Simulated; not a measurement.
Reactions of C2H9NSSi (`NC(S)C[SiH3]`).

Program: an electronic-structure code. Geometries: PBE0-D4/def2-TZVP. ΔE: electronic, gas phase. CCSD(T)/CBS is the MP2 limit (def2-TZVPP, def2-QZVPP) plus CCSD(T) − MP2 in def2-TZVPP, frozen cores. This one scheme is used for every species. Triplets are unrestricted, without spin–orbit coupling. For Ga outer-core shells are correlated without core-valence functions, which leaves a few kJ/mol of doubt a bond. Scalar relativity is left out up to krypton. One conformer a species, not always the lowest.

Order these by ΔE at CCSD(T)/CBS, lowest first. (Best estimate.)
A. `NC(S)C[SiH3]` → `C[SiH](N)CS`
B. `NC(S)C[SiH3]` → `CN[SiH](C)S`
C. `NC(S)C[SiH3]` + H₂S → `NC(S)CS` + SiH₄
D. `NC(S)C[SiH3]` + `O[SiH]([SiH3])S` → `O[SiH](S)[SiH2][SiH3]` + `CC(N)S`
E. `NC(S)C[SiH3]` + `[NH2][GaH][SiH3]` → `[SiH3][NH][GaH][SiH3]` + `CC(N)S`
F. `NC(S)C[SiH3]` → `CC(N)S` + `[SiH2]`
G. `NC(S)C[SiH3]` → `C[Si](C)(N)S`
H. `NC(S)C[SiH3]` → `[CH2]` (triplet) + `NC([SiH3])S`

G (-291.7 kJ/mol), B (-199.8 kJ/mol), A (-164.7 kJ/mol), E (-58.6 kJ/mol), D (-12.9 kJ/mol), C (+44.3 kJ/mol), F (+232.0 kJ/mol), H (+449.0 kJ/mol).

Largest T1 diagnostic: 0.015, for `[NH2][GaH][SiH3]`.

Wall-clock times of runs on species here (3 to 14 atoms): PBE0-D4/def2-TZVPP single point (15 runs), 0.25 to 6 s each; CCSD(T)/def2-TZVPP single point (15 runs), 0.3 s to 15 min each. They ran on 2 to 4 threads of various AMD EPYC, Arm Neoverse and Intel Xeon processors (where recorded). Some hosts were shared with other jobs. The program was a development build.
